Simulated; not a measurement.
Calculated with an electronic-structure code (gas phase, PBE0-D4/def2-TZVP geometries, no zero-point term in ΔE). CCSD(T)/CBS adds triple-zeta CCSD(T) − MP2 to the extrapolated MP2 energy (def2 sets, frozen cores). Functionals use def2-TZVPP. For Ge outer-core shells are correlated without core-valence functions, which leaves a few kJ/mol of doubt a bond. Scalar relativity is left out up to krypton. Each species was taken in one conformer, which may not be the lowest.

Reaction (isomerisation): `O=C[BH][GeH3]` → `B1[CH2][GeH2][O]1`

(1) Is it downhill or uphill in electronic energy at CCSD(T)/CBS, and by how much? (Estimate.)

(2) What do these levels give: BLYP-D4, r2SCAN0-D4, ωB97X-V, PBE-QIDH, revPBE, LC-ωPBE, RPA@PBE/def2-TZVPP, HF/def2-SVP, CCSD(T)/def2-SVP, CCSD(T)/def2-TZVPP, SCS-MP2/def2-QZVPP, MP2/CBS(def2)? (An estimate is asked.)

Largest T1 diagnostic among the species: 0.018.

## Answers

(1) Computed: Downhill: ΔE = -286.2 kJ/mol.

(2) The program gave: BLYP-D4 -246.0, r2SCAN0-D4 -289.4, ωB97X-V -281.6, PBE-QIDH -298.1, revPBE -246.9, LC-ωPBE -290.4, RPA@PBE/def2-TZVPP -270.9, HF/def2-SVP -270.2, CCSD(T)/def2-SVP -266.4, CCSD(T)/def2-TZVPP -283.6, SCS-MP2/def2-QZVPP -294.7, MP2/CBS(def2) -306.3 kJ/mol.

At CCSD(T), def2-SVP lies +19.8 kJ/mol from the extrapolated value and def2-TZVPP +2.6 kJ/mol. From PBE to PBE0 (25 % exact exchange), in def2-TZVPP and without D4, ΔE moves by −21.5 kJ/mol.

Wall times of runs on species here (9 atoms): BLYP-D4/def2-TZVPP single point (2 runs), 3.1 to 3.2 s each; r2SCAN0-D4/def2-TZVPP single point (2 runs), 7 s each; MP2/def2-QZVPP single point (2 runs), 32 to 33 s each; PBE0-D4/def2-TZVP vibrational analysis (2 runs), 2.7 to 3 min each. They ran on 2 threads of Arm Neoverse V1. The hosts were shared with other jobs. The program was a development build.
